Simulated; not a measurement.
Species: Np85+. Configuration: [He] 2s2 2p4 (the NIST ground configuration).

Method: scalar-relativistic Kohn-Sham, RPBE, spin-polarised, spherical densities, finite nucleus; open shells are filled with parallel spins first (spin-orbit coupling, left out, can overturn this in heavy ions); Fermi nuclear charge, rms radius 5.7436 fm; computed with a radial shooting solver on a logarithmic mesh with Libxc functionals.

Energy parts (hartree):
part                       energy
total                 -16557.7456
kinetic                21051.9969
electron-nucleus      -38197.0808
Hartree                  742.6641
exchange-correlation    -155.3258

Orbitals (lengths in bohr, moments of r in powers of bohr; r(max) is where P^2 peaks; r(90%) holds 90 % of the orbital's charge):
orbital,occ.,eigenvalue (hartree),r(max),r(90%)
1s up,1,-4740.499,0.007966,0.0249
1s down,1,-4739.009,0.007964,0.0249
2s up,1,-1156.187,0.04693,0.0861
2s down,1,-1153.530,0.04695,0.0862
2p up,3,-1017.990,0.03995,0.0834
2p down,1,-1014.964,0.03999,0.0835

The highest occupied level is 2p down at -27619 eV. For comparison, the ionisation energy in NIST's Atomic Spectra Database is 26770 eV (theoretical). In exact Kohn-Sham theory the highest level is minus the ionisation energy; the functional's error, spin-orbit coupling or QED terms that a run lacks, the filling of open shells and the uncertainty of a tabulated value can all part the two. The spin density at the nucleus is -826 e/bohr^3 (1s -2057, 2s 1231).

The calculation behind this took 0.07 s of wall time on one thread of AMD EPYC 7R43. The host was shared, so the time is rough.
